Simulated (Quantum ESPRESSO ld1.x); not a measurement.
Rn3+, configuration [Xe] 4f14 5d9 6s2 6p3 6d1 (not the ground configuration). Method: non-relativistic Kohn-Sham, LDA (Slater exchange, Perdew-Zunger correlation), spin-polarised, spherical densities, point nucleus; open shells are filled with parallel spins first; relativity is left out, which matters for an element this heavy; computed with ld1.x of Quantum ESPRESSO 7.5.

Unscreened Slater integrals over Kohn-Sham orbitals (cm^-1). They are taken over the spin-up orbitals.

integral    value
F0(6d,6d)   70705
F2(6d,6d)   38704
F4(6d,6d)   26397
F0(6d,6p)   78828
F2(6d,6p)   40189
G1(6d,6p)   45785
G3(6d,6p)   29129
F0(6d,6s)   81261
G2(6d,6s)   29960
F0(6d,5d)   89071
F2(6d,5d)   21900
F4(6d,5d)  9829.7
G0(6d,5d)  4388.7
G2(6d,5d)  5772.4
G4(6d,5d)  4921.1
F0(6p,6p)   92523
F2(6p,6p)   51111
F0(6p,6s)   97253
G1(6p,6s)   66763
F0(6p,5d)  112600
F2(6p,5d)   37009
G1(6p,5d)   10871
G3(6p,5d)   10529
F0(6s,6s)  103120
F0(6s,5d)  123310
G2(6s,5d)   15913
F0(5d,5d)  189380
F2(5d,5d)  100500
F4(5d,5d)   68134

Derived for the open shells (J is the average intra-shell exchange parameter used in DFT+U). 5d: Racah B = F2/49 - 5 F4/441 = 1279 cm^-1, C = 35 F4/441 = 5407 cm^-1, C/B = 4.23, F4/F2 = 0.678, J = (F2 + F4)/14 = 12050 cm^-1. 6p: J = F2/5 = 10220 cm^-1. 6d: Racah B = F2/49 - 5 F4/441 = 490.6 cm^-1, C = 35 F4/441 = 2095 cm^-1, C/B = 4.27, F4/F2 = 0.682, J = (F2 + F4)/14 = 4650 cm^-1.

Cost: the run behind this took 1.4 s (wall time) on one thread of Intel Xeon at 2.6 GHz. The host was shared with other jobs, which can slow a run.
